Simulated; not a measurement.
The numbers below are computed, except where a source is named.
Question: Coulomb parameter of the 5f shell of the einsteinium ion Es+ in the model configuration [Rn] 5f11 7s1, as a second difference U = [E(n + 0.5) + E(n - 0.5) - 2 E(n)] / (0.5)^2 with all orbitals relaxed. "Bare": the charge of the atom changes with n. "Screened": the 7s shell takes up the change at fixed total charge, which measures U(5f,5f) + U(7s,7s) - 2 U(5f,7s). Level of theory: scalar-relativistic Kohn-Sham, BLYP, spin-unpolarised, spherical densities, finite nucleus; Fermi nuclear charge, rms radius 5.85 fm (estimated from 0.836 A^(1/3) + 0.57 fm) (a radial shooting solver on a logarithmic mesh with Libxc functionals). Estimate both.

Answer: U(bare) = 12.631 eV, U(screened by 7s) = 3.976 eV, against the Slater integral F0(5f,5f) = 21.683 eV with frozen orbitals.

Time and hardware: 5 timed runs behind this needed 0.24 to 0.26 s of wall time each (median 0.24 s), on one thread (processor not recorded).
